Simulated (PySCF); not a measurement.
A mixed set of molecules.

All values: B3LYP/def2-SVPD (PySCF) at PBE0-D3(BJ)/def2-SVP geometries, gas phase, one conformer each. Core orbitals are frozen in the response; Δα² is half the sum of the squared differences of the principal polarisabilities. The calculation is non-relativistic, for germanium too.

(1) Rank by HOMO energy, lowest first.
A. `OB(O)C1=CC=CC1`
B. `CC1=CC/1=C/B(O)O`
C. `N#CCc1cccc(F)c1`

(2) Rank by HOMO–LUMO gap, highest first.
A. `OB(O)C1=CC=CC1`
B. `CC#CB1OCCO1`
C. `CC1=CC/1=C/B(O)O`
D. `CC[C@@H]1C[O][Ge@@H]([CH3])[O]1`
E. `N#CCc1cccc(F)c1`

(3) Rank by dipole moment, lowest first.
A. `[N:1]#[C:2][CH2:3][c:4]1[cH:5][cH:6][cH:7][c:8]([F:9])[cH:10]1` with C2–C3–C4–C5 86°
B. `CC#CB1OCCO1`
C. `[OH:1][B:2]([OH:3])[C:4]1=[CH:5][CH:6]=[CH:7][CH2:8]1` with H–O1–B2–O3 179°, O1–B2–O3–H 0°
D. `[CH3:1][C:2]1=[CH:3][C:4]/1=[CH:5]/[B:6]([OH:7])[OH:8]` with C5–B6–O7–H 0°, C5–B6–O8–H 180°

## Answers

(1) C (-7.40 eV), A (-6.35 eV), B (-5.79 eV).

(2) D (7.52 eV), B (6.91 eV), E (6.14 eV), C (5.19 eV), A (4.99 eV).

(3) B (0.62 D), C (1.05 D), D (2.36 D), A (3.88 D).

All values together:

```
                         SMILES    formula  μ (D)  HOMO (eV)  LUMO (eV)  α (Å³)  Δα (Å³)  electrons  α per electron (Å³)  ΔSCF removal energy (eV)
CC[C@@H]1C[O][Ge@@H]([CH3])[O]1  C5H12GeO2   0.71      -7.30       0.21   14.06     4.69         90                0.156                      9.35
                N#CCc1cccc(F)c1     C8H6FN   3.88      -7.40      -1.26   14.06     6.45         70                0.201                      9.46
                    CC#CB1OCCO1    C5H7BO2   0.62      -7.37      -0.46   11.92     8.78         58                0.205                         –
               CC1=CC/1=C/B(O)O    C5H7BO2   2.36      -5.79      -0.60   12.32     7.36         58                0.212                      7.90
                 OB(O)C1=CC=CC1    C5H7BO2   1.05      -6.35      -1.37   11.84     6.44         58                0.204                      8.49
```

Conformers: `[CH3:1][CH2:2][C@@H:3]1[CH2:4][O:5][Ge@@H:6]([CH3:7])[O:8]1` with C1–C2–C3–C4 -73°, C2–C3–C4–O5 -82°, C3–C4–O5–Ge6 -31°, C4–O5–Ge6–C7 -102°, O5–Ge6–O8–C3 12°; `[N:1]#[C:2][CH2:3][c:4]1[cH:5][cH:6][cH:7][c:8]([F:9])[cH:10]1` with C2–C3–C4–C5 86°; `[CH3:1][C:2]1=[CH:3][C:4]/1=[CH:5]/[B:6]([OH:7])[OH:8]` with C5–B6–O7–H 0°, C5–B6–O8–H 180°; `[OH:1][B:2]([OH:3])[C:4]1=[CH:5][CH:6]=[CH:7][CH2:8]1` with H–O1–B2–O3 179°, O1–B2–O3–H 0°.

A dash marks a removal energy that wasn't run or isn't settled.

Time and hardware: 5 timed runs behind this (TDDFT B3LYP/def2-SVPD; inputs of 15 to 20 atoms) took 1.7 to 6.4 min of wall time each (median 4.3 min), on one thread of various Arm Neoverse and Intel Xeon processors (where recorded). Some hosts were shared with other jobs, which can slow a run.
